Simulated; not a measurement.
Pu80+, 14 electrons, occupied as [Ne] 3s2 3p2.

Method: non-relativistic Kohn-Sham, LDA (Slater exchange, Perdew-Wang correlation), spin-unpolarised, spherical densities, point nucleus; relativity is left out, which matters for an element this heavy; computed with a radial shooting solver on a logarithmic mesh with Libxc functionals.

Energy parts (eV):
total: -502195.67
kinetic: 502153.23
electron-nucleus: -1035625.15
Hartree: 35901.55
exchange-correlation: -4625.30

Orbitals (lengths in bohr, moments of r in powers of bohr; <r^-3> diverges for s and p1/2; r(90%) holds 90 % of the orbital's charge):
orbital  occ.  eigenvalue (eV)       <r^4>  r(90%)  <1/r>  <r^-3>
1s          2        -112482.3   3.002e-07  0.0286  93.42       -
2s          2        -25413.64  0.00004397   0.101  22.46       -
2p          6        -24934.69  0.00002699  0.0899  22.46   30800
3s          2        -10695.84    0.001057   0.223  9.612       -
3p          2        -10515.05   0.0008763   0.214  9.572    8378
3d          0        -10242.77   0.0005032   0.187  9.463    1554
4s          0        -5848.965     0.01061   0.393  5.299       -

The highest occupied level is 3p at -10515.1 eV. The electron density at the nucleus is 5.991e+05 e/bohr^3.

The calculation behind this needed 0.05 s on one thread (processor not recorded).
